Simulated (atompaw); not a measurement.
## Cutoff test, Tc, PAW (atompaw)

```json
{
 "Element": "Tc (Z = 43)",
 "Generator": "atompaw 4.2.0.5",
 "Type": "PAW",
 "Functional": "LDA (PW92)",
 "Relativity": "scalar-relativistic",
 "Frozen core": "[Ar] 3d10",
 "Valence charge": "15",
 "Reference configuration": "4s2 4p6 4d5 5s0.5 5p0 (charge +1.5)",
 "Partial waves": "4s (bound): rc 1.65 bohr; 5s (bound): rc 2.35 bohr; 4p (bound): rc 1.95 bohr; 5p (bound, empty): rc 2.35 bohr; 4d (bound): rc 2.35 bohr; 4d channel at -0.3 Ry: rc 2.35 bohr",
 "Local potential": "bessel scheme, radius 1.60 bohr",
 "Core correction": "smooth core density matched at 1.50 bohr",
 "Augmentation charge": "sinc compensation charge, radius 1.75 bohr; PAW radius 2.35 bohr; waves and projectors: custom polynom2 7 10 vanderbiltortho"
}
```

The pseudo-atom Hamiltonian at the reference potential is diagonalised in spherical Bessel functions j_l(qr) that vanish at 20 bohr, with q² up to the cutoff. All-electron valence levels (Ry): 4s -6.2666, 5s -1.1161, 4p -4.2099, 5p -0.7447, 4d -1.3541.

How do the lowest levels (Ry) of each channel move with the cutoff, and are there ghosts?

```tsv
cutoff (Ry)	s #1	s #2	s #3	p #1	p #2	d #1	d #2	f #1	f #2	Σ f·Δε (mRy)
8	-5.9381	-1.1137	-0.3698	-3.2678	-0.7422	-1.3131	-0.3223	-0.1681	-0.0703	6515.3
12	-6.2296	-1.1153	-0.3699	-4.0999	-0.7437	-1.3401	-0.3254	-0.1684	-0.0707	803.8
15	-6.2563	-1.1158	-0.3699	-4.1928	-0.7441	-1.3418	-0.3255	-0.1685	-0.0708	184.3
21	-6.2665	-1.1159	-0.3699	-4.2092	-0.7446	-1.3517	-0.3263	-0.1685	-0.0709	15.7
30	-6.2666	-1.1160	-0.3700	-4.2098	-0.7446	-1.3533	-0.3265	-0.1685	-0.0709	4.4
40	-6.2666	-1.1160	-0.3700	-4.2098	-0.7446	-1.3539	-0.3265	-0.1685	-0.0709	1.2
45	-6.2666	-1.1160	-0.3700	-4.2098	-0.7446	-1.3539	-0.3265	-0.1685	-0.0709	1.0
55	-6.2666	-1.1160	-0.3700	-4.2098	-0.7447	-1.3540	-0.3265	-0.1685	-0.0709	0.6
400	-6.2666	-1.1161	-0.3700	-4.2099	-0.7447	-1.3541	-0.3266	-0.1685	-0.0709	0.0
```

Result: no extra level below or beside the all-electron valence levels (s, p, d, f tested); 10 mRy is reached at 25 Ry and 1 mRy at 45 Ry.

The atompaw run behind this needed 1.5 s (wall time) on one thread (processor not recorded).
